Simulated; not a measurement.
Effect of the nuclear size on neutral moscovium, [Rn] 5f14 6d10 7s2 7p3. Calculated with a radial shooting solver on a logarithmic mesh with Libxc functionals: Dirac Kohn-Sham, exchange-only LDA, spin-unpolarised, spherical densities, finite nucleus; open shells are shared between the two j in proportion to 2j + 1; Fermi nuclear charge, rms radius 6.1 fm. The rms radius is varied about that value; shifts are against it.

rms radius (fm)  total energy shift (eV)  density at nucleus (e/bohr^3)  1s1/2 shift (meV)  2s1/2 shift (meV)  6s1/2 shift (meV)  6p1/2 shift (meV)  7s1/2 shift (meV)  7p1/2 shift (meV)  7p3/2 shift (meV)
5.2064                             -1020                      5.375e+07            -355000             -78700               -426              -68.6              -60.3              -4.67               2.45
5.7191                              -436                      4.895e+07            -152000             -33700               -183              -29.5              -25.8              -2.01               1.05
6.1036                                 0                      4.587e+07              0.000              0.000              0.000              0.000              0.000              0.000              0.000
6.2989                               221                      4.445e+07              77400              17100               92.7               15.0               13.1               1.02             -0.536
7.5868                              1680                      3.691e+07             589000             130000                702                115               99.1               7.84              -4.09

Slopes of the eigenvalues against <r^2> in GHz/fm^2, as finite differences over the two radii next to the reference (eigenvalue slopes, not the field-shift constants of lines): 1s1/2 7970000, 2s1/2 1760000, 6s1/2 9550, 6p1/2 1540, 7s1/2 1350, 7p1/2 105, 7p3/2 -55.2.

Cost: 5 timed runs behind this needed 0.19 to 0.22 s of wall time each (median 0.2 s), on one thread (processor not recorded).
